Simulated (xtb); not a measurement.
xtb input (GFN2-xTB):

```bash
xtb mol.xyz --gfn 2 --ohess tight --chrg 0 --uhf 1
```
mol.xyz:
```
5

P     -0.01767079     0.01112206     0.30025437
H      0.01813018     0.03514923    -1.20955073
H      1.44599231     0.01847989     0.31832450
H     -0.67870991     1.25665485     0.33414143
H     -0.69903833    -1.22519888     0.33073972
```

Output:

```
           -------------------------------------------------
          |                Calculation Setup                |
           -------------------------------------------------

           -------------------------------------------------
          |                 G F N 2 - x T B                 |
           -------------------------------------------------

        Reference                      10.1021/acs.jctc.8b01176
      * Hamiltonian:
        H0-scaling (s, p, d)           1.850000    2.230000    2.230000
        zeta-weighting                 0.500000
      * Dispersion:
        s8                             2.700000
        a1                             0.520000
        a2                             5.000000
        s9                             5.000000
      * Repulsion:
        kExp                           1.500000    1.000000
        rExp                           1.000000
      * Coulomb:
        alpha                          2.000000
        third order                    shell-resolved
        anisotropic                    true
        a3                             3.000000
        a5                             4.000000
        cn-shift                       1.200000
        cn-exp                         4.000000
        max-rad                        5.000000

          ...................................................
          :                      SETUP                      :
          :.................................................:
          :  # basis functions                  14          :
          :  # atomic orbitals                  13          :
          :  # shells                            7          :
          :  # electrons                         9          :
          :  max. iterations                   250          :
          :  Hamiltonian                  GFN2-xTB          :
          :  restarted?                      false          :
          :  GBSA solvation                  false          :
          :  PC potential                    false          :
          :  electronic temp.          300.0000000     K    :
          :  accuracy                    1.0000000          :
          :  -> integral cutoff          0.2500000E+02      :
          :  -> integral neglect         0.1000000E-07      :
          :  -> SCF convergence          0.1000000E-05 Eh   :
          :  -> wf. convergence          0.1000000E-03 e    :
          :  Broyden damping             0.4000000          :
          :  net charge                          0          :
          :  unpaired electrons                  1          :
          ...................................................

 iter      E             dE          RMSdq      gap      omega  full diag
   1     -4.4543057 -0.445431E+01  0.850E+00    2.21       0.0  T
   2     -4.4563468 -0.204112E-02  0.531E+00    1.96       1.0  T
   3     -4.4568584 -0.511578E-03  0.634E-01    1.73       1.0  T
   4     -4.4569911 -0.132657E-03  0.135E-01    1.84       1.0  T
   5     -4.4569934 -0.232901E-05  0.285E-02    1.86       1.6  T
   6     -4.4569935 -0.130604E-06  0.923E-03    1.86       4.8  T
[...]
 q only:       -0.032       0.056      -0.050
   full:       -0.115       0.200      -0.179       0.742
molecular quadrupole (traceless):
                xx          xy          yy          xz          yz          zz
 q only:        1.088       1.141      -0.241      -0.062       0.098      -0.847
  q+dip:        1.343       1.449      -0.323      -0.175       0.282      -1.020
   full:        0.379       0.507      -0.183      -0.315       0.530      -0.196

           -------------------------------------------------
          |                Geometry Summary                 |
           -------------------------------------------------

      molecular mass/u    :       35.0055250
   center of mass at/Å    :        0.1325369      -0.1876336       0.2000056
  moments of inertia/u·Å² :        0.3765085E+01   0.6076760E+01   0.6671599E+01
rotational constants/cm⁻¹ :        0.4477357E+01   0.2774115E+01   0.2526775E+01

 * 2 selected distances

     #   Z          #   Z                                           value/Å
     1  15 P        2   1 H                                       1.3828877 (max)
     1  15 P        4   1 H                                       1.3823722 (min)

 * 1 distinct bonds (by element types)

   Z      Z             #   av. dist./Å        max./Å        min./Å
   1 H   15 P           2     1.3826300     1.3828877     1.3823722

           -------------------------------------------------
          |               Frequency Printout                |
           -------------------------------------------------
 projected vibrational frequencies (cm⁻¹)
eigval :       -0.00    -0.00    -0.00     0.00     0.00     0.00
eigval :      860.46   941.47   999.30  1201.23  1230.99  1401.79
eigval :     1727.09  2361.54  2411.10
 reduced masses (amu)
   1:  2.19   2: 26.22   3: 25.92   4: 25.33   5:  2.88   6:  4.08   7:  2.90   8:  3.45
   9:  1.30  10:  3.24  11:  1.01  12:  1.84  13:  1.02  14:  1.71  15:  1.93
 IR intensities (km·mol⁻¹)
   1:  2.14   2:  0.16   3:  0.40   4:  0.13   5:  3.82   6:  3.49   7:  2.36   8:  0.25
   9:  3.27  10:153.24  11:  0.00  12:108.40  13:  1.25  14: 92.77  15:109.94
 Raman intensities (Ä⁴*amu⁻¹)
   1:  0.00   2:  0.00   3:  0.00   4:  0.00   5:  0.00   6:  0.00   7:  0.00   8:  0.00
   9:  0.00  10:  0.00  11:  0.00  12:  0.00  13:  0.00  14:  0.00  15:  0.00
 output can be read by thermo (or use thermo option).
 writing <g98.out> molden fake output.
 recommended (thermochemical) frequency scaling factor: 1.0
           -------------------------------------------------
          |             Thermodynamic Functions             |
           -------------------------------------------------

c2v symmetry found (for desy threshold:  0.10E+00) used in thermo

          ...................................................
          :                      SETUP                      :
          :.................................................:
          :  # frequencies                           9      :
          :  # imaginary freq.                       0      :
          :  linear?                             false      :
          :  only rotor calc.                    false      :
          :  symmetry                              c2v      :
          :  rotational number                       2      :
          :  scaling factor                  1.0000000      :
          :  rotor cutoff                   50.0000000 cm⁻¹ :
          :  imag. cutoff                  -20.0000000 cm⁻¹ :
          :.................................................:

    mode    ω/cm⁻¹     T·S(HO)/kcal·mol⁻¹    T·S(FR)/kcal·mol⁻¹   T·S(vib)
   ------------------------------------------------------------------------
Note: The following floating-point exceptions are signalling: IEEE_DENORMAL
normal termination of xtb
   ------------------------------------------------------------------------

   temp. (K)  partition function   enthalpy   heat capacity  entropy
                                   cal/mol     cal/K/mol   cal/K/mol   J/K/mol
 298.15  VIB   1.04                  117.144      1.913      0.476
         ROT   472.                  888.752      2.981     15.216
         INT   492.                 1005.897      4.894     15.692
         TR   0.200E+27             1481.254      4.968     36.573
         TOT                        2487.1508     9.8623    52.2644   218.6742

       T/K    H(0)-H(T)+PV         H(T)/Eh          T*S/Eh         G(T)/Eh
   ------------------------------------------------------------------------
    298.15    0.396353E-02    0.338872E-01    0.248325E-01    0.905467E-02
   ------------------------------------------------------------------------

         :::::::::::::::::::::::::::::::::::::::::::::::::::::
         ::                  THERMODYNAMIC                  ::
         :::::::::::::::::::::::::::::::::::::::::::::::::::::
         :: total free energy          -4.458677392424 Eh   ::
         ::.................................................::
         :: total energy               -4.467732060315 Eh   ::
         :: zero point energy           0.029923642187 Eh   ::
         :: G(RRHO) w/o ZPVE           -0.020868974296 Eh   ::
         :: G(RRHO) contrib.            0.009054667891 Eh   ::
         :::::::::::::::::::::::::::::::::::::::::::::::::::::

optimized geometry written to: xtbopt.xyz

           -------------------------------------------------
          | TOTAL ENERGY               -4.467732060315 Eh   |
          | TOTAL ENTHALPY             -4.433844891092 Eh   |
          | TOTAL FREE ENERGY          -4.458677392424 Eh   |
          | GRADIENT NORM               0.000263727866 Eh/α |
          | HOMO-LUMO GAP               3.320427986132 eV   |
           -------------------------------------------------

------------------------------------------------------------------------
------------------------------------------------------------------------
 total:
 SCF:
 ANC optimizer:
 analytical hessian:
```
